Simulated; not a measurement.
# Nudged elastic band run: BFH$_{4}$O$_{2}$

The input (input.yaml):

```yaml
crystal:
  periodic: [false, false, false]
  atoms:
    - { symbol: B, position_ang: [-0.16304, -0.686478, -0.119363] }
    - { symbol: O, position_ang: [0.016344, -0.381761, 1.190072] }
    - { symbol: H, position_ang: [-0.809157, -0.256149, 1.656119] }
    - { symbol: O, position_ang: [0.883108, -0.900063, -0.936636] }
    - { symbol: H, position_ang: [1.718183, -0.808148, -0.480285] }
    - { symbol: F, position_ang: [-1.387115, -0.780083, -0.619049] }
    - { symbol: H, position_ang: [0.249579, 2.937438, 1.379571] }
    - { symbol: H, position_ang: [0.302698, 2.204144, 1.350271] }
basis:
  gaussian: { orbitals: "6-31G*" }
hamiltonian:
  xc: { name: BHLYP }
  dispersion: d4
neb:
  order_check: false
  images: 7
  f_tol: 0.05
  max_iterations: 60
  spring: 50.0
  final_atoms:
    - { symbol: B, position_ang: [0.06691795, 0.36325743, -0.46530056] }
    - { symbol: O, position_ang: [0.06584343, 0.15922825, 1.95217008] }
    - { symbol: H, position_ang: [-0.87180709, -0.03531693, 1.98309707] }
    - { symbol: O, position_ang: [1.25127141, -0.18949539, -0.77342821] }
    - { symbol: H, position_ang: [1.21459157, -1.14674505, -0.76836284] }
    - { symbol: F, position_ang: [-1.0337856, -0.39572792, -0.41072165] }
    - { symbol: H, position_ang: [-0.04044115, 1.54179592, -0.43292268] }
    - { symbol: H, position_ang: [0.15800948, 1.0319037, 2.33616879] }
  initial_path:
    images:
      - { positions_ang: [[-0.16304, -0.686478, -0.119363], [0.016344, -0.381761, 1.190072], [-0.809157, -0.256149, 1.656119], [0.883108, -0.900063, -0.936636], [1.718183, -0.808148, -0.480285], [-1.387115, -0.780083, -0.619049], [0.249579, 2.937438, 1.379571], [0.302698, 2.204144, 1.350271]] }
      - { positions_ang: [[-0.12397674, -0.52527935, -0.08442906], [0.01990337, -0.25423531, 1.33548956], [-0.82377888, -0.22451365, 1.78076691], [0.96207004, -0.69898728, -0.87962154], [1.66571709, -0.86977707, -0.55465141], [-1.33122042, -0.6147064, -0.61697013], [0.19987318, 2.55562086, 1.12225635], [0.24201234, 1.9607782, 1.31785934]] }
      - { positions_ang: [[-0.08491348, -0.3640807, -0.04949513], [0.02346275, -0.12670963, 1.48090711], [-0.83840075, -0.1928783, 1.90541482], [1.04103209, -0.49791155, -0.82260708], [1.61325118, -0.93140615, -0.62901783], [-1.27532584, -0.44932979, -0.61489127], [0.15016737, 2.17380373, 0.8649417], [0.18132668, 1.71741239, 1.28544768]] }
      - { positions_ang: [[-0.04585022, -0.20288205, -0.01456119], [0.02702212, 0.00081606, 1.62632467], [-0.85302263, -0.16124295, 2.03006273], [1.11999413, -0.29683583, -0.76559262], [1.56078527, -0.99303522, -0.70338424], [-1.21943126, -0.28395319, -0.6128124], [0.10046155, 1.79198659, 0.60762704], [0.12064103, 1.47404659, 1.25303602]] }
      - { positions_ang: [[-0.00678696, -0.0416834, 0.02037274], [0.0305815, 0.12834175, 1.77174222], [-0.8676445, -0.1296076, 2.15471064], [1.19895618, -0.09576011, -0.70857816], [1.50831936, -1.0546643, -0.77775065], [-1.16353668, -0.11857659, -0.61073354], [0.05075574, 1.41016946, 0.35031239], [0.05995537, 1.23068079, 1.22062436]] }
      - { positions_ang: [[0.01163927, 0.05955181, -0.10104558], [0.03939698, 0.13606337, 1.81684919], [-0.86868515, -0.10603494, 2.11180724], [1.21203498, -0.11919393, -0.72479067], [1.43488742, -1.07768449, -0.7754037], [-1.13109891, -0.18786442, -0.56073056], [0.02795651, 1.44307607, 0.15450362], [0.0844689, 1.18098652, 1.49951047]] }
      - { positions_ang: [[0.0300655, 0.16078702, -0.22246391], [0.04821246, 0.143785, 1.86195615], [-0.8697258, -0.08246227, 2.06890385], [1.22511379, -0.14262775, -0.74100318], [1.36145547, -1.10070467, -0.77305675], [-1.09866114, -0.25715226, -0.51072759], [0.00515729, 1.47598269, -0.04130515], [0.10898242, 1.13129225, 1.77839658]] }
      - { positions_ang: [[0.04849172, 0.26202222, -0.34388224], [0.05702795, 0.15150662, 1.90706312], [-0.87076644, -0.0588896, 2.02600046], [1.2381926, -0.16606157, -0.7572157], [1.28802352, -1.12372486, -0.77070979], [-1.06622337, -0.32644009, -0.46072462], [-0.01764193, 1.5088893, -0.23711391], [0.13349595, 1.08159797, 2.05728268]] }
      - { positions_ang: [[0.06691795, 0.36325743, -0.46530056], [0.06584343, 0.15922825, 1.95217008], [-0.87180709, -0.03531693, 1.98309707], [1.25127141, -0.18949539, -0.77342821], [1.21459157, -1.14674505, -0.76836284], [-1.0337856, -0.39572792, -0.41072165], [-0.04044115, 1.54179592, -0.43292268], [0.15800948, 1.0319037, 2.33616879]] }
```

Command:

```bash
$ dft run input.yaml --threads 1 --pin off --max-ram 2048MiB --backend cpu --events-out ev --progress --plain --runs-dir out
```

Output, in part (warnings, iteration lines, the closing report on the highest movable image, with atoms numbered from 0):

```
NEB end point (image 0): max|allowed force component| = 9.012e-3 eV/Å (the criterion of neb.relax_end_points is 1.000e-2)
NEB end point (image 8): max|allowed force component| = 1.345e-2 eV/Å (the criterion of neb.relax_end_points is 1.000e-2)
NEB iter   1: max|band force component| = 2.172e1 eV/Å  barrier→ = 4.2727 eV  barrier← = 3.1934 eV  Δτ_max = 0.2000 Å  (226 SCF iters)
NEB iter   2: max|band force component| = 4.520e0 eV/Å  barrier→ = 3.1656 eV  barrier← = 2.0863 eV  Δτ_max = 0.2000 Å  (206 SCF iters)
NEB iter   3: max|band force component| = 2.088e0 eV/Å  barrier→ = 2.8842 eV  barrier← = 1.8049 eV  Δτ_max = 0.1883 Å  (206 SCF iters)
NEB iter   4: max|band force component| = 3.033e0 eV/Å  barrier→ = 3.0420 eV  barrier← = 1.9627 eV  Δτ_max = 0.0982 Å  (199 SCF iters)
NEB iter   5: max|band force component| = 1.621e0 eV/Å  barrier→ = 2.7467 eV  barrier← = 1.6674 eV  Δτ_max = 0.0995 Å  (200 SCF iters)
NEB iter   6: max|band force component| = 1.045e0 eV/Å  barrier→ = 2.5361 eV  barrier← = 1.4568 eV  Δτ_max = 0.0980 Å  (203 SCF iters)
NEB iter   7: max|band force component| = 2.095e0 eV/Å  barrier→ = 2.2906 eV  barrier← = 1.2113 eV  Δτ_max = 0.0500 Å  (205 SCF iters)
NEB iter   8: max|band force component| = 1.634e0 eV/Å  barrier→ = 2.0406 eV  barrier← = 0.9613 eV  Δτ_max = 0.0495 Å  (197 SCF iters)
NEB iter   9: max|band force component| = 1.020e0 eV/Å  barrier→ = 1.9412 eV  barrier← = 0.8619 eV  Δτ_max = 0.0888 Å  (199 SCF iters)
NEB iter  10: max|band force component| = 5.783e-1 eV/Å  barrier→ = 1.8013 eV  barrier← = 0.7220 eV  Δτ_max = 0.1993 Å  (191 SCF iters)
NEB iter  11: max|band force component| = 1.099e0 eV/Å  barrier→ = 2.6865 eV  barrier← = 1.6072 eV  Δτ_max = 0.1001 Å  (210 SCF iters)
NEB iter  12: max|band force component| = 1.485e0 eV/Å  barrier→ = 2.7955 eV  barrier← = 1.7162 eV  Δτ_max = 0.0499 Å  (192 SCF iters)
NEB iter  13: max|band force component| = 1.924e0 eV/Å  barrier→ = 2.7094 eV  barrier← = 1.6301 eV  Δτ_max = 0.0498 Å  (190 SCF iters)
NEB iter  14: max|band force component| = 1.315e0 eV/Å  barrier→ = 2.6297 eV  barrier← = 1.5504 eV  Δτ_max = 0.1016 Å  (195 SCF iters)
NEB iter  15: max|band force component| = 1.803e0 eV/Å  barrier→ = 2.4273 eV  barrier← = 1.3480 eV  Δτ_max = 0.0497 Å  (190 SCF iters)
NEB iter  16: max|band force component| = 5.715e-1 eV/Å  barrier→ = 2.3963 eV  barrier← = 1.3170 eV  Δτ_max = 0.1004 Å  (193 SCF iters)
NEB iter  17: max|band force component| = 5.824e-1 eV/Å  barrier→ = 2.4222 eV  barrier← = 1.3429 eV  Δτ_max = 0.0500 Å  (197 SCF iters)
NEB iter  18: max|band force component| = 7.521e-1 eV/Å  barrier→ = 2.3046 eV  barrier← = 1.2253 eV  Δτ_max = 0.0249 Å  (197 SCF iters)
NEB iter  19: max|band force component| = 7.425e-1 eV/Å  barrier→ = 2.2585 eV  barrier← = 1.1792 eV  Δτ_max = 0.0496 Å  (188 SCF iters)
NEB iter  20: max|band force component| = 1.510e0 eV/Å  barrier→ = 2.2199 eV  barrier← = 1.1406 eV  CI = image 4  Δτ_max = 0.0980 Å  (202 SCF iters)
NEB iter  21: max|band force component| = 2.428e0 eV/Å  barrier→ = 2.4934 eV  barrier← = 1.4141 eV  CI = image 4  Δτ_max = 0.2000 Å  (191 SCF iters)
NEB iter  22: max|band force component| = 8.874e-1 eV/Å  barrier→ = 2.7081 eV  barrier← = 1.6288 eV  CI = image 4  Δτ_max = 0.1405 Å  (198 SCF iters)
NEB iter  23: max|band force component| = 1.008e0 eV/Å  barrier→ = 2.6595 eV  barrier← = 1.5802 eV  CI = image 4  Δτ_max = 0.0715 Å  (201 SCF iters)
NEB iter  24: max|band force component| = 3.463e-1 eV/Å  barrier→ = 2.6533 eV  barrier← = 1.5740 eV  CI = image 4  Δτ_max = 0.1452 Å  (188 SCF iters)
NEB iter  25: max|band force component| = 4.526e-1 eV/Å  barrier→ = 2.6492 eV  barrier← = 1.5699 eV  CI = image 4  Δτ_max = 0.0713 Å  (182 SCF iters)
NEB iter  26: max|band force component| = 2.485e-1 eV/Å  barrier→ = 2.6475 eV  barrier← = 1.5682 eV  CI = image 4  Δτ_max = 0.0719 Å  (183 SCF iters)
NEB iter  27: max|band force component| = 4.310e-1 eV/Å  barrier→ = 2.6469 eV  barrier← = 1.5676 eV  CI = image 4  Δτ_max = 0.0364 Å  (175 SCF iters)
NEB iter  28: max|band force component| = 8.476e-2 eV/Å  barrier→ = 2.6466 eV  barrier← = 1.5673 eV  CI = image 4  Δτ_max = 0.0586 Å  (177 SCF iters)
NEB iter  29: max|band force component| = 1.610e-1 eV/Å  barrier→ = 2.6465 eV  barrier← = 1.5672 eV  CI = image 4  Δτ_max = 0.0292 Å  (163 SCF iters)
NEB iter  30: max|band force component| = 3.661e-2 eV/Å  barrier→ = 2.6464 eV  barrier← = 1.5671 eV  CI = image 4  Δτ_max = 0.0000 Å  (344 SCF iters)
Total energy: -7549.99376411 eV, -277.4571532615 hartree
Atom 0 at    -0.069197     0.136180     0.011296 Å, force    -0.005690    -0.007836    -0.009173 eV/Å
Atom 1 at     0.072068    -0.078051     1.559343 Å, force     0.007887     0.007544    -0.002071 eV/Å
Atom 2 at    -0.795006    -0.255865     1.938853 Å, force    -0.002731     0.003361    -0.002018 eV/Å
Atom 3 at     0.868494    -0.497451    -0.745683 Å, force     0.008536     0.004584    -0.001072 eV/Å
Atom 4 at     1.721644    -0.560688    -0.322083 Å, force    -0.003002    -0.003611     0.003115 eV/Å
Atom 5 at    -1.352052     0.035728    -0.362523 Å, force    -0.001348     0.002113     0.006552 eV/Å
Atom 6 at     0.206156     1.491192     0.195548 Å, force    -0.000646     0.004426     0.001205 eV/Å
Atom 7 at     0.158492     1.057856     1.145950 Å, force    -0.003004    -0.010582     0.003461 eV/Å
Dipole moment:     0.131580     0.132243     0.587267 e Å
```

The run converged. Beside the main top the profile has a ripple of under 15 meV (maxima at images 4, 7), which may be a very shallow well or noise. Neighbouring images differ by up to 2.2 eV, so the band resolves the path poorly. The order of the point at the top wasn't checked. The orbitals stay closed-shell, which can raise the energy where a bond breaks towards radicals; this wasn't checked here.

Final band (atoms are numbered from 1 in the order of the input):

```
image  path coordinate (Å)  energy (kcal/mol)  B1–O2 (Å)  H7–H8 (Å)  B1–H7 (Å)
    0                 0.00                0.0       1.36       0.74       3.94
    1                 0.81                0.1       1.36       0.74       3.48
    2                 1.61                0.7       1.36       0.73       2.79
    3                 2.42                9.7       1.37       0.74       2.11
    4                 3.22               61.0       1.57       1.05       1.39
    5                 4.42               26.0       2.21       2.30       1.19
    6                 5.61               26.0       2.73       3.71       1.19
    7                 6.80               26.2       2.92       3.89       1.18
    8                 8.00               24.9       2.43       2.82       1.18
```

The run took 6.3 min on 1 thread of Arm Neoverse V2, with other jobs on the host, peak memory 0.12 GiB.
